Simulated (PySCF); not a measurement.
C₄H₈O (SMILES CCC(C)=O), singlet, geometry from GFN2-xTB.

Input for PySCF:
```python
from pyscf import gto, scf, dft, solvent

mol = gto.M(
    atom='''
C     1.78786346    0.54460960   -0.26647939
C     0.83951259   -0.28602686    0.60204486
C    -0.53832909   -0.29984926   -0.02900577
C    -1.43563260    0.83652021    0.38967670
O    -0.87910135   -1.14642752   -0.81455058
H     2.79116483    0.52513269    0.15203241
H     1.45815961    1.57970869   -0.32267066
H     1.82423961    0.13841277   -1.27441945
H     1.21159444   -1.31018975    0.65534406
H     0.79190770    0.13531277    1.60666461
H    -0.89764646    1.78027411    0.35254759
H    -1.75304288    0.66921555    1.41782381
H    -2.31405228    0.88203116   -0.24833613
''',
    basis='6-31g',
    verbose=4,
)

mf = dft.RKS(mol)
mf.xc = 'pbe'
mf = mf.PCM()
mf.with_solvent.method = 'IEF-PCM'
mf.with_solvent.eps = 1.8819
mf.with_solvent.lebedev_order = 41
mf.kernel()
```

Q: Predict the HOMO-LUMO gap from PBE/6-31G, IEF-PCM(n-hexane) (PySCF).

A: 4.01 eV

Q: Predict the dipole moment from PBE/6-31G, IEF-PCM(n-hexane).

A: 3.13 D

Q: Estimate the Mulliken (on the basis functions themselves) charges in atom order that PBE/6-31G, IEF-PCM(n-hexane) returns for this input.

A: C1 -0.47, C2 -0.34, C3 0.32, C4 -0.53, O5 -0.38, H6 0.17, H7 0.16, H8 0.18, H9 0.18, H10 0.16, H11 0.18, H12 0.19, H13 0.18

Q: Give the number of basis functions at the level PBE/6-31G, IEF-PCM(n-hexane).

A: 61

Q: What is the computed HOMO energy (PBE/6-31G, IEF-PCM(n-hexane))?

A: -5.22 eV

Q: Give the nuclear repulsion energy at the level PBE/6-31G, IEF-PCM(n-hexane).

A: 177.2625 Eh
